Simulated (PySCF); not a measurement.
Lowest singlet excitation (eV) of eight silicon and germanium compounds: TDA-PBE beside TDA-LC-ωPBE, computed with PySCF for isolated molecules in the bases named; differences from unrounded values. The eight are the first of their class met in an unordered collection, after screening for sound electronic states; none was chosen by its value. Each molecule has one DFT geometry for both levels.

```csv
molecule,basis,TDA-LC-ωPBE,TDA-PBE,difference
"C₃H₆O₂Si, SMILES C=C1OC([SiH3])O1",def2-SVPD,6.23,4.52,-1.71
"CH10FNSi3, SMILES [Si@H]([SiH3])([C@@H]([SiH3])N)F",def2-SVPD,6.24,4.79,-1.45
"BrFH3NOSi, SMILES O[Si](Br)(N)F",def2-SVPD,7.57,5.85,-1.72
"Si(H)(OH)2(SeH) (H4O2SeSi), SMILES O[SiH](O)[SeH]",def2-SVPD,5.64,5.08,-0.56
"C3H5NOSi, SMILES O[Si@H]1C=CN=C1",def2-SVPD,3.51,2.75,-0.76
"F₃GeHSe, SMILES [F][Ge]([F])([F])[SeH]",def2-SVPD,5.07,4.34,-0.73
"CH₈FNSi₂, SMILES CN([SiH2]F)[SiH3]",def2-SVPD,7.12,5.60,-1.52
"BrH4NO2Si, SMILES N[Si](O)(O)Br",def2-SVPD,7.49,5.66,-1.83
```

TDA-PBE lies below TDA-LC-ωPBE in 8 and above it in 0 of the eight; the mean signed difference is -1.29 and the largest -1.83 eV.
